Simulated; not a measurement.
## What each rung costs, and what it gives

The pair of SiH4O (SMILES [SiH3]O, atoms 1–6) and CF4 (SMILES FC(F)(F)F, atoms 7–11), both closed shells, in one local arrangement (a lower one may exist), relaxed at PBE0-D4/def2-TZVP:

```
11
angstrom
Si -0.2308 -0.2232 -2.0100
O 0.9734 0.3043 -1.0140
H -0.7073 -1.5795 -1.6241
H -1.3307 0.7576 -1.8714
H 0.2214 -0.2815 -3.4274
H 1.7787 -0.2127 -0.9761
F 0.2699 1.4739 1.9345
C -0.1394 0.2496 2.1809
F -1.1255 -0.0652 1.3645
F 0.8586 -0.5969 2.0154
F -0.5684 0.1734 3.4277
```

Interaction energies are counterpoise-corrected; the time is that of the whole pair.

Basis: as named in each row; cores frozen in the correlated methods. B3LYP uses VWN-RPA correlation. Extrapolation: Hartree–Fock as exp(−7.88 √X), correlation as X^−2.97.

Times are rough, for one single point on 2 threads of a shared host (AMD EPYC 7R13), with one NVIDIA H100 (or a share of it) where marked.

The estimate by CCSD(T) at an estimated basis limit (MP2 extrapolated from triple and quadruple zeta, plus CCSD(T) − MP2 in triple zeta) is -1.45 kcal/mol.

```csv
method,basis,time (s),interaction energy (kcal/mol),method less estimate
HF,STO-3G,under 1,-0.56,0.88
PBE-D4,STO-3G,under 1,-1.64,-0.19
SPW92,def2-SVP,under 1,-1.63,-0.18
B3LYP-D4,6-31G,1,-2.09,-0.64
PBE-D4,def2-SVP,1,-1.42,0.02
PBE0-D4,def2-SVP,2,-1.50,-0.05
PBE-D4,def2-TZVPPD,2 (H100),-1.51,-0.06
PBE0-D4,def2-TZVPPD,3 (H100),-1.49,-0.04
r2SCAN-D4,def2-TZVPPD,3 (H100),-1.71,-0.27
B3LYP-D4,def2-TZVPPD,3 (H100),-1.51,-0.06
BLYP-D4,def2-TZVPPD,3 (H100),-1.27,0.18
revPBE-D4,def2-TZVPPD,3 (H100),-1.20,0.25
HSE06-D4,def2-TZVPPD,3 (H100),-1.47,-0.02
B2PLYP,def2-TZVPPD,4 (H100),-0.46,0.99
B97M-V,def2-TZVPPD,4 (H100),-1.54,-0.09
MP2,def2-QZVPPD,6 (H100),-1.20,0.25
wB97M-V,def2-TZVPPD,6 (H100),-1.61,-0.16
wB97M-V,def2-SVP,6,-1.52,-0.08
wB97X-V,def2-TZVPPD,6 (H100),-1.71,-0.26
CCSD(T),def2-TZVPPD,19 (H100),-1.29,0.16
CCSD(T),def2-SVP,22,-0.52,0.93
```

No T1 diagnostic of these runs exceeds 0.012.
